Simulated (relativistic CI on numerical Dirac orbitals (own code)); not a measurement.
Computed by Dirac-Coulomb-Breit CI, separate exchange-only KLI orbitals for each configuration, model QED (radiative potential, 1s self-energy scaled to tabulated hydrogen-like ionisation energies), unscaled Slater integrals (own radial code, finite nucleus).

The strongest absorption lines from the ground level of an ion, among the configurations computed and to levels below about 3860 eV (vacuum wavelength in nm, gf): 0.42024 (0.00042), 0.57982 (0.00026), 0.97852 (1.2), 1.0433 (0.15).

Q: Which ion is it?
A. Th76+
B. Cm82+
C. No88+
D. Th78+

A: A. Th76+ has 14 electrons and the ground level 3s2 3p2 3P_0; the strongest line goes to 3s2 3p 3d 3D°_1. The pattern of lines fixes the number of electrons, and along that sequence the line energies rise steadily with the charge (about as its square where n changes within one kind of shell, about linearly where n is kept but much faster in heavy ions where fine structure, which grows about as Z⁴, sets the gap, and irregularly where shells cross), which fixes Z. Configurations outside the model, such as inner-shell arrays, can give stronger lines. At this charge energies of transitions that change n are usually good to better than 1 %, and those within a shell (Δn = 0) to a few per cent.

LS names give the leading component of a level, which can be under half, so a name can repeat, a term be missing and a line seem to break the LS rules.

The calculation behind this took 0.47 s of wall time on one thread (processor not recorded).
